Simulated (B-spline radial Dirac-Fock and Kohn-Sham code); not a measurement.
**Sg²⁺: scattering cross sections and density moments**

System: Sg²⁺, 1s2 2s2 2p6 3s2 3p6 3d10 4s2 4p6 4d10 4f14 5s2 5p6 5d10 5f14 6s2 6p6 6d3 7s1 (predicted ground configuration).

The run's input, task.json:

```json
{"items": [{
  "Z": 106,
  "q": 2,
  "cfg": [[1, 0, 2], [2, 0, 2], [2, 1, 6], [3, 0, 2], [3, 1, 6], [3, 2, 10], [4, 0, 2], [4, 1, 6], [4, 2, 10], [4, 3, 14], [5, 0, 2], [5, 1, 6], [5, 2, 10], [5, 3, 14], [6, 0, 2], [6, 1, 6], [6, 2, 3], [7, 0, 1]],
  "A": 269,
  "rrms": 5.9666,
  "do": ["scatter"],
  "s": [0.0, 0.05, 0.1, 0.15, 0.2, 0.25, 0.3, 0.35, 0.4, 0.45, 0.5, 0.6, 0.7, 0.8, 0.9, 1.0, 1.1, 1.2, 1.4, 1.6, 1.8, 2.0, 2.5, 3.0, 3.5, 4.0, 5.0, 6.0],
  "pz": [0, 0.1, 0.2, 0.3, 0.4, 0.5, 0.6, 0.8, 1.0, 1.2, 1.4, 1.6, 1.8, 2.0, 2.5, 3.0, 4.0, 5.0, 7.0, 10.0, 15.0, 20.0, 30.0, 40.0, 60.0, 100.0],
  "hv_scatter": [2000, 5000, 10000, 17479.3, 50000, 100000, 200000, 500000]
}]}
```

Command: `python xray_run.py task.json out`

Method: relativistic Hartree-Fock (Dirac-Fock) wave functions, averaged over the configuration. Computed with a B-spline atomic structure program.

| Quantity | Value |
| --- | --- |
| Sum of ⟨r⟩ | 53.75 bohr |
| Sum of ⟨r²⟩ | 61.18 bohr² |
| Sum of ⟨1/r⟩ | 1035.7 per bohr |
| Langevin diamagnetic susceptibility | -48.5 × 10⁻⁶ cm³/mol |
| Lamb shielding (α²/3)Σ⟨1/r⟩ | 18380 ppm |

Coherent scattering is the Thomson cross section weighted by f₀², without anomalous dispersion; incoherent scattering is Klein-Nishina weighted by S. The Lamb formula is the non-relativistic shielding expression. Electron correlation is left out.

```tsv
hν (keV)	coherent (b)	incoherent (b)	incoherent per electron (b)
2	6528	3.135	0.0301
5	4829	9.350	0.0899
10	2983	17.22	0.166
17.4793	1740	25.37	0.244
50	437.6	38.69	0.372
100	146.6	41.43	0.398
200	45.09	38.18	0.367
500	8.604	29.02	0.279
```

Incoherent scattering overtakes coherent scattering between 200 and 500 keV.
